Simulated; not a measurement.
The numbers below are computed, except where a source is named.
Task: Valence configurations of Cf2+ (all share [Rn]). Level of theory: scalar-relativistic Kohn-Sham, r2SCAN, spin-unpolarised, spherical densities, finite nucleus; meta-GGA in the generalised Kohn-Sham scheme; Fermi nuclear charge, rms radius 5.84 fm (estimated from 0.836 A^(1/3) + 0.57 fm) (a radial shooting solver on a logarithmic mesh with Libxc functionals). Order these by energy: 5f9.5 7s0.5; 5f6.5 6d1.5 7p2; 5f7 6d1 7p2; 5f9.5 7p0.5; 5f8 7s2; 5f10; 5f9 7s1; 5f9 6d1; 5f8 7p2; 5f8 6d1 7p1.

Result: From the lowest, in eV above it: 5f10 0.000; 5f9.5 7s0.5 2.308; 5f9.5 7p0.5 4.983; 5f9 7s1 5.548; 5f9 6d1 6.940; 5f8 7s2 15.159; 5f8 6d1 7p1 22.059; 5f8 7p2 28.183; 5f7 6d1 7p2 43.222; 5f6.5 6d1.5 7p2 51.936. NIST lists [Rn] 5f10 as the ground configuration; this level of theory agrees among the configurations tried. The energies are those of spherical spin-averaged densities, not of single terms.

Time and hardware: 10 timed runs behind this needed 0.15 to 0.17 s of wall time each (median 0.16 s), on one thread (processor not recorded).
